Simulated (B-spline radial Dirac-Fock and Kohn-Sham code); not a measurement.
# Scattering functions of Lr²³⁺

System: the Lr²³⁺ ion, [Xe] 4f14 5d10 5f1 6s1.

The computed values come from an atomic code on a B-spline grid: configuration-average Dirac-Fock orbitals. f₀ is the Fourier transform of the spherical electron density, S the Waller-Hartree incoherent function, and s = sin θ/λ.

```tsv
s (Å⁻¹)	f₀	S
0	80.000	0.000
0.05	79.767	0.205
0.1	79.078	0.800
0.15	77.957	1.737
0.2	76.442	2.945
0.25	74.585	4.343
0.3	72.444	5.857
0.35	70.083	7.428
0.4	67.567	9.013
0.45	64.957	10.588
0.5	62.310	12.140
0.6	57.097	15.167
0.7	52.223	18.092
0.8	47.847	20.912
0.9	44.015	23.618
1	40.695	26.203
1.1	37.813	28.658
1.2	35.284	30.967
1.4	30.977	35.086
1.6	27.333	38.547
1.8	24.166	41.503
2	21.446	44.131
2.5	16.605	49.869
3	13.936	54.767
3.5	12.239	58.803
4	10.769	61.950
5	8.088	66.304
6	6.235	69.251
```

f₀ starts at the number of electrons, 80, and has fallen to half at s ≈ 1.02 Å⁻¹. The sum of ⟨r²⟩ over the electrons is 12.66 bohr².
